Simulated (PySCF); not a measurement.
Spectra and structures to be paired. Level of theory: TDDFT PBE0/def2-SVPD, vertical, gas phase, core orbitals frozen in the response in PySCF 2.14.0, density-fitted response routines. Geometries: GFN2-xTB; one conformer of each isolated species. Triplets are in the Tamm–Dancoff approximation.

A. `N[SiH2]N[SiH3]`
B. `F[C@]1(Cl)CC12C=CC=C2`
C. `Cc1cc(F)c([SiH3])nn1`
D. `C=C(/C(Cl)=C\F)C(F)(F)F`

Lowest singlet levels (six at most, fewer where fewer were computed) with oscillator strengths:

1. 6.15 eV (f 0.002); 6.50 eV (f 0.011); 6.66 eV (f 0.026); 6.80 eV (f 0.018); 7.30 eV (f 0.017); 7.33 eV (f 0.019); T1 5.83 eV
2. 3.45 eV (f 0.002); 3.98 eV (f 0.000); 5.44 eV (f 0.002); 5.55 eV (f 0.041); 5.96 eV (f 0.006); 6.19 eV (f 0.029); T1 2.70 eV
3. 4.59 eV (f 0.040); 5.76 eV (f 0.110); 5.98 eV (f 0.011); 6.38 eV (f 0.032); 6.44 eV (f 0.041); 6.86 eV (f 0.000); T1 2.83 eV
4. 5.05 eV (f 0.197); 6.02 eV (f 0.053); 6.30 eV (f 0.057); 6.66 eV (f 0.151); 7.06 eV (f 0.019); 7.18 eV (f 0.011); T1 3.07 eV

Question: Which spectrum belongs to which structure?

Answer: 1 = A, 2 = C, 3 = B, 4 = D.
- A: S1 at 6.15 eV, HOMO→LUMO (96%); Löwdin shares by element: HOMO nitrogen 50% or more, silicon 22%, hydrogen 7% or more (atoms not listed hold the other 21%); LUMO silicon 43%, nitrogen 10% or more, hydrogen 8% or more (atoms not listed hold the other 39%); HOMO -7.35 and LUMO 0.17 eV.
- B: S1 at 4.59 eV, HOMO→LUMO (98%); Löwdin shares by element: HOMO carbon 86% or more; LUMO carbon 66% or more (atoms not listed hold the other 34%); HOMO -6.65 and LUMO -1.25 eV.
- C: S1 at 3.45 eV, HOMO→LUMO (99%); Löwdin shares by element: HOMO nitrogen 77%, carbon 15% or more; LUMO carbon 45% or more, nitrogen 26% or more (atoms not listed hold the other 29%); HOMO -6.76 and LUMO -1.60 eV; point group Cs, 1 of its 6 listed states under f = 0.0005.
- D: S1 at 5.05 eV, HOMO→LUMO (87%); Löwdin shares by element: HOMO carbon 58% or more, chlorine 17% (atoms not listed hold the other 24%); LUMO carbon 77% or more (atoms not listed hold the other 23%); HOMO -7.52 and LUMO -1.92 eV.

Time and hardware: 4 timed runs behind this (TDDFT PBE0/def2-SVPD; inputs of 12 to 16 atoms) took 16 to 72 s of wall time each, on one thread of various Arm Neoverse and Intel Xeon processors (where recorded). Some hosts were shared with other jobs.
